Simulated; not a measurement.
`OC#CO` and `OC#[C][GeH3]` differ in one atom or group.

PBE0-D4/def2-TZVP geometries, multiplicity 1. Each molecule was computed in one conformer, which needn't be the lowest.

Scalar relativity is left out up to krypton.

```
                                                                                  property  `OC#CO`
                                                     LUMO energy (ωB97M-V/def2-TZVPP) / eV     2.13
                                                        HOMO energy (PBE0/def2-TZVPP) / eV    -6.81
                                                     HOMO energy (ωB97M-V/def2-TZVPP) / eV    -9.08
                                                        LUMO energy (PBE0/def2-TZVPP) / eV     0.63
ideal-gas entropy at 298 K and 1 bar (rigid rotor, harmonic PBE0-D4/def2-TZVP) / J/(mol·K)      274
                                        size of the dipole moment (ωB97M-V/def2-TZVPP) / D     2.02
```

**Question.** Give the same properties after the change, and the shifts. (An estimate is asked.)

**Answer.** Computed: 
```csv
property,`OC#[C][GeH3]`,shift
LUMO energy (ωB97M-V/def2-TZVPP) / eV,1.82,-0.31
HOMO energy (PBE0/def2-TZVPP) / eV,-7.19,-0.38
HOMO energy (ωB97M-V/def2-TZVPP) / eV,-9.42,-0.34
LUMO energy (PBE0/def2-TZVPP) / eV,0.28,-0.35
"ideal-gas entropy at 298 K and 1 bar (rigid rotor, harmonic PBE0-D4/def2-TZVP) / J/(mol·K)",340,66
size of the dipole moment (ωB97M-V/def2-TZVPP) / D,1.89,-0.13
```

The zero-point energy changes by 24.5 kJ/mol with +6 modes. Dipoles are sizes alone; their direction can turn. Modes under 60 cm⁻¹, often nearly free rotors, make the harmonic entropy too high.

Positive LUMOs are unbound, so they and the gaps depend on the basis.

Wall times of runs on species here (6 to 8 atoms): PBE0-D4/def2-TZVPP single point (2 runs), 1.4 to 3.2 s each; B97M-V/def2-TZVPP single point (2 runs), 4.2 to 9.5 s each; wB97M-V/def2-TZVPP single point (2 runs), 6 to 13 s each; PBE0-D4/def2-TZVP relaxation (2 runs), 17 to 25 s each; PBE0-D4/def2-TZVP vibrational analysis (2 runs), 43 s to 2.1 min each. They ran on 2 threads of Arm Neoverse V1 or Arm Neoverse V2. The hosts were shared, and the program was a development build.
